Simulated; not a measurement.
Species: neutral tennessine. Configuration: [Rn] 5f14 6d10 7s2 7p3 7d2 (a chosen configuration; the ground configuration is not known).

Calculated with a radial shooting solver on a logarithmic mesh with Libxc functionals: Dirac Kohn-Sham, PBE, spin-unpolarised, spherical densities, finite nucleus; open shells fill j = l - 1/2 first; Fermi nuclear charge, rms radius 6.13 fm (estimated from 0.836 A^(1/3) + 0.57 fm).

Energy parts (eV):
| part | energy |
|---|---|
| total | -1456523.63 |
| kinetic | 2198589.72 |
| electron-nucleus | -4142804.43 |
| Hartree | 508666.73 |
| exchange-correlation | -20975.65 |

Orbitals (lengths in bohr, moments of r in powers of bohr; r(90%) holds 90 % of the orbital's charge):
\begin{tabular}{lrrrrr}
orbital & occ. & eigenvalue (eV) & <r^4> & r(90%) & <r^2> \\ \hline
1s1/2 & 2 & -216206.3 & 4.665e-08 & 0.0173 & 0.0001198 \\
2s1/2 & 2 & -44946.09 & 5.387e-06 & 0.0600 & 0.001683 \\
2p1/2 & 2 & -44038.16 & 2.684e-06 & 0.0499 & 0.001050 \\
2p3/2 & 4 & -30011.77 & 9.592e-06 & 0.0692 & 0.002197 \\
3s1/2 & 2 & -12182.95 & 0.0001971 & 0.147 & 0.01127 \\
3p1/2 & 2 & -11689.41 & 0.0001551 & 0.139 & 0.009707 \\
3p3/2 & 4 & -8271.138 & 0.0003868 & 0.174 & 0.01569 \\
3d3/2 & 4 & -7450.156 & 0.0002301 & 0.154 & 0.01142 \\
3d5/2 & 6 & -6902.411 & 0.0002867 & 0.162 & 0.01291 \\
4s1/2 & 2 & -3571.851 & 0.003684 & 0.304 & 0.05069 \\
4p1/2 & 2 & -3318.479 & 0.003475 & 0.300 & 0.04864 \\
4p3/2 & 4 & -2329.949 & 0.007554 & 0.364 & 0.07235 \\
4d3/2 & 4 & -1926.309 & 0.007029 & 0.359 & 0.06809 \\
4d5/2 & 6 & -1775.263 & 0.008393 & 0.375 & 0.07464 \\
4f5/2 & 6 & -1247.580 & 0.006616 & 0.355 & 0.06289 \\
4f7/2 & 8 & -1202.496 & 0.007181 & 0.362 & 0.06572 \\
5s1/2 & 2 & -980.2923 & 0.05160 & 0.584 & 0.1930 \\
5p1/2 & 2 & -862.5416 & 0.05491 & 0.594 & 0.1977 \\
5p3/2 & 4 & -570.2736 & 0.1167 & 0.717 & 0.2887 \\
5d3/2 & 4 & -396.3122 & 0.1475 & 0.763 & 0.3190 \\
5d5/2 & 6 & -356.4086 & 0.1768 & 0.798 & 0.3492 \\
6s1/2 & 2 & -208.6009 & 0.7945 & 1.16 & 0.7576 \\
6p1/2 & 2 & -162.9271 & 0.9935 & 1.22 & 0.8402 \\
5f5/2 & 6 & -148.1336 & 0.3146 & 0.923 & 0.4436 \\
5f7/2 & 8 & -138.9876 & 0.3454 & 0.945 & 0.4644 \\
6p3/2 & 4 & -94.6099 & 2.422 & 1.53 & 1.305 \\
6d3/2 & 4 & -39.6951 & 5.721 & 1.90 & 1.931 \\
6d5/2 & 6 & -33.4323 & 7.443 & 2.03 & 2.191 \\
7s1/2 & 2 & -29.2976 & 21.64 & 2.65 & 3.865 \\
7p1/2 & 2 & -17.5253 & 40.23 & 3.10 & 5.151 \\
7p3/2 & 1 & -8.7766 & 142.6 & 4.26 & 9.519 \\
7d3/2 & 2 & -1.1607 & 3125 & 9.25 & 41.28 \\
7d5/2 & 0 & -0.9951 & 4174 & 9.94 & 48.01 \\
\end{tabular}

The highest occupied level is 7d3/2 at -1.161 eV. The density falls to 0.001 e/bohr^3 at r = 5.45 bohr. Summed over all electrons, <r^2> = 153.4 bohr^2, which gives a Langevin (diamagnetic) susceptibility term of -122 x 10^-6 cm^3/mol. The electron density at the nucleus is 5.551e+07 e/bohr^3.

Cost: the run behind this needed 0.24 s of wall time on one thread (processor not recorded).
